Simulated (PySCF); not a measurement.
## Unknown compound

Molecular formula: C$_{5}$H$_{11}$N$_{3}$Si. Simulated spectra:

¹H NMR (300 MHz, computed): δ 7.79 (s, 2H), 0.43 (s, 9H).

¹³C{¹H} NMR (computed): δ 145.3 (CH), 0.7 (CH3).

Computed data (PySCF): coordinates at the GFN2-xTB level, NMR shieldings at PBE0/pcSseg-1/GIAO. No relativistic terms, averaged over atoms made equivalent by symmetry, fast rotation or ring inversion, one computed conformer, no solvent.

δ = σ(ref) − σ, references computed at the same level: ¹H (σ = 31.72 ppm), ¹³C (σ = 186.93 ppm) against TMS.

Problem. Choose the structure that fits.
A. CC(C)n1nncc1[SiH3]
B. CCn1nnc([SiH3])c1C
C. C[Si](C)(C)n1cncn1
D. C[Si](C)(C)n1cnnc1

Solution. D. 

1. Rings plus π bonds: 3 (1 ring in the answer).
2. 2 carbon signals for 5 carbons: some carbons are equivalent by symmetry or fast rotation.
3. Carbon types of the structure: 2 × CH, 3 × CH3, which accounts for all hydrogens.
4. δC 145.3: aromatic CH between two ring heteroatoms.
5. δC 0.7: methyl carbon bonded to Si; an electropositive neighbour leaves it electron-rich and shielded.
6. δH 7.79: hydrogen on an aromatic CH between two ring heteroatoms; ring-current deshielding.
7. δH 0.43: hydrogen on a methyl carbon bonded to Si; an electropositive neighbour shields it, as in TMS itself.

The others: C[Si](C)(C)n1cncn1 would give 3 carbon signals, not 2; CC(C)n1nncc1[SiH3] would give 4 carbon signals, not 2; CCn1nnc([SiH3])c1C would give 5 carbon signals, not 2.

Shifts are as computed. Against solution values, carbons near 30 ppm lie about +3 ppm off and those near 130 ppm about +5 ppm. Of 1211 compounds with measured shifts, 218 miss one by over three times the rms of a fit or turn the order of signals round; such compounds aren't used in these exercises. No couplings were computed; multiplicities are counted from neighbouring protons, with m where these are inequivalent, close in shift, in a saturated or five-membered ring or joined by F or P, and br s for small geminal =CH2 splittings.

Run times: 4 timed runs behind this (PBE0/pcSseg-1 NMR shielding; inputs of 20 atoms) took 74 s to 2.5 min of wall time each, on one thread of Arm Neoverse N1 (where recorded). Some hosts were shared with other jobs, which can slow a run.
